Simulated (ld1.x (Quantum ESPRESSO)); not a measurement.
# Logarithmic derivatives: nitrogen (N), ultrasoft

N (Z = 7), ultrasoft, made with ld1.x (Quantum ESPRESSO) 7.5 (PBEsol, non-relativistic). Core [He], reference 2s2 2p3. Waves: 2s (bound): rcut 0.68, rcutus 0.82 bohr; 2s channel at 1.2 Ry: rcut 0.68, rcutus 0.82 bohr; 2p (bound): rcut 1.14, rcutus 1.50 bohr; 2p channel at 3.45 Ry: rcut 1.14, rcutus 1.50 bohr. Local part: all-electron potential smoothed inside 0.78 bohr (lloc = -1). Core correction: Bessel-smoothed model core inside 0.85 bohr. Augmentation charge: built from norm-conserving waves at rcut, not smoothed further.

The phase is arctan(r·u′/u) with u = r·R(r), unwrapped; energies in Ry, scanned from -3 to 5 Ry. A pole is an energy at which the radial function vanishes at the test radius. The pseudo phase is shifted by a multiple of π to meet the all-electron one at the reference energy, and phase errors are pseudo minus all-electron; the curves can meet again beyond the range given. Levels narrower than the energy grid can be missing from the lists of poles.

Problem. For each channel, where are the poles, and over which energies does the pseudopotential scatter like the atom?

Solution.

```json
{"channel": "s", "radius (bohr)": "1.65", "reference energy (Ry)": "-1.35", "poles, all-electron": "0.43", "poles, pseudo": "0.43", "unbroken range about the reference energy with phases within 0.05 rad": "the whole range", "phase error 1 Ry above the reference energy (rad)": "-0.000"}
{"channel": "p", "radius (bohr)": "1.65", "reference energy (Ry)": "-0.52", "poles, all-electron": "1.02", "poles, pseudo": "1.44", "unbroken range about the reference energy with phases within 0.05 rad": "below 0.9", "phase error 1 Ry above the reference energy (rad)": "+0.036"}
```

The ghost test of this file was not conclusive. Its overlap operator is not positive definite in a basis up to 400 Ry (lowest eigenvalue p -0.95), so the file is unfit for use: the generalised eigenproblem breaks down once the basis is large enough, and its test numbers describe a broken file.

Phases in the p channel:

| E (Ry) | all-electron | pseudo |
| --- | --- | --- |
| -3.00 | 1.148 | 1.176 |
| -2.76 | 1.119 | 1.149 |
| -2.52 | 1.083 | 1.115 |
| -2.28 | 1.038 | 1.073 |
| -2.04 | 0.979 | 1.016 |
| -1.80 | 0.898 | 0.938 |
| -1.56 | 0.782 | 0.825 |
| -1.32 | 0.608 | 0.650 |
| -1.08 | 0.335 | 0.370 |
| -0.84 | -0.069 | -0.052 |
| -0.60 | -0.528 | -0.527 |
| -0.36 | -0.895 | -0.892 |
| -0.12 | -1.136 | -1.123 |
| 0.12 | -1.292 | -1.269 |
| 0.36 | -1.398 | -1.366 |
| 0.60 | -1.475 | -1.435 |
| 0.84 | -1.534 | -1.486 |
| 1.08 | -1.581 | -1.525 |
| 1.32 | -1.621 | -1.557 |
| 1.56 | -1.655 | -1.583 |
| 1.80 | -1.687 | -1.605 |
| 2.04 | -1.716 | -1.625 |
| 2.28 | -1.744 | -1.639 |
| 2.52 | -1.772 | -1.655 |
| 2.76 | -1.800 | -1.669 |
| 3.00 | -1.830 | -1.681 |
| 3.24 | -1.861 | -1.693 |
| 3.48 | -1.896 | -1.704 |
| 3.72 | -1.934 | -1.714 |
| 3.96 | -1.977 | -1.724 |
| 4.20 | -2.028 | -1.733 |
| 4.44 | -2.089 | -1.742 |
| 4.68 | -2.163 | -1.751 |
| 4.92 | -2.256 | -1.760 |

The calculation behind this took 0.81 s of wall time on one thread (processor not recorded).
